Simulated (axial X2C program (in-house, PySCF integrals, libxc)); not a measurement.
Spin–orbit effects down a group: molecules with Li (ions), PBE0

Computed with an in-house relativistic program for diatomic molecules, spin-free (one-electron X2C) or two-component (2c: spin–orbit coupling with atomic mean-field Coulomb and Gaunt terms, which also bring small scalar terms), in Dyall basis sets with cores contracted in-house; open shells are unrestricted.

Basis sets: At dyall-acv3z, Br dyall-acv3z, F dyall-av3z, I dyall-acv3z, Li dyall-av3z.

| molecule | spin-free state | Re (Å) | ωe (cm⁻¹) | De (eV) | 2c state | Re 2c (Å) | ωe 2c (cm⁻¹) | De 2c (eV) |
| --- | --- | --- | --- | --- | --- | --- | --- | --- |
| LiF⁻ | M_S = 1/2, Λ = 0 | 1.610 | 790.8 | 2.94 | Ω = 1/2 | 1.610 | 790.6 | 2.94 |
| LiBr⁻ | M_S = 1/2, Λ = 0 | 2.286 | 433.4 | 1.59 | Ω = 1/2 | 2.287 | 432.8 | 1.59 |
| LiI⁻ | M_S = 1/2, Λ = 0 | 2.543 | 364.5 | 1.29 | Ω = 1/2 | 2.545 | 362.7 | 1.29 |
| LiAt⁻ | M_S = 1/2, Λ = 0 | 2.641 | 336.5 | 1.20 | Ω = 1/2 | 2.663 | 323.4 | 1.17 |

Work out the shifts from the spin-free to the two-component result.



```tsv
molecule	2c state	ΔRe (Å)	Δωe (cm⁻¹)	ΔDe (eV)
LiF⁻	Ω = 1/2	0.000	-0.2	0.00
LiBr⁻	Ω = 1/2	0.001	-0.6	0.00
LiI⁻	Ω = 1/2	0.002	-1.8	0.00
LiAt⁻	Ω = 1/2	0.022	-13.1	-0.03
```

Shifts of one unit in the last digit are rounding.

Fragments in 2c: F- + Li, Br- + Li, I- + Li, At- + Li. Each entry is the lowest single determinant of a limited PBE0 search at one distance. De goes to single-determinant-based atoms at the same level (for ions the charge split of lowest energy) and is withheld (n/a) where an atom does not fit its ground term or J level. Main or longest-lived isotopes.

Time and hardware: 8 timed runs behind this (inputs of 2 atoms) took 1.4 to 31 s of wall time each (median 9.5 s), on one thread of Arm Neoverse V1 or Intel Xeon 6975P-C (Granite Rapids), where recorded. Some hosts were shared with other jobs.
